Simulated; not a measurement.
Q: Species: Cn. Configuration: [Rn] 5f14 6d10 7s2 (a chosen configuration; the ground configuration is not known). Method: scalar-relativistic Kohn-Sham, exchange-only LDA, spin-polarised, spherical densities, point nucleus; computed with a radial shooting solver on a logarithmic mesh with Libxc functionals. Some entries of the table are withheld. Estimate them.

orbital,occ.,eigenvalue (Ry),<r> (bohr)
1s,2,-14232.96,0.009719
2s,2,-2898.364,0.04091
2p,6,-2158.724,0.04157
3s,2,-775.5613,0.1070
3p,6,-578.7649,(1)
3d,10,-463.0643,0.1083
4s,2,-220.8954,0.2285
4p,6,-157.4254,0.2580
4d,10,(2),0.2664
4f,14,(3),0.2529
5s,2,-56.95635,0.4508
5p,6,-35.83915,0.5247
5d,10,-19.83275,0.5924
6s,2,(4),0.9222
5f,14,-5.21658,0.7103
6p,6,-4.40732,1.166
7s,2,-0.62731,2.463
6d,10,-0.51051,(5)
7p,0,-0.01970,5.619

A: 
(1) 3p <r> (bohr): 0.1173
(2) 4d eigenvalue (Ry): -113.4402
(3) 4f eigenvalue (Ry): -72.56107
(4) 6s eigenvalue (Ry): -10.03046
(5) 6d <r> (bohr): 1.766

Cost: the calculation behind this took 0.49 s of wall time on one thread (processor not recorded).
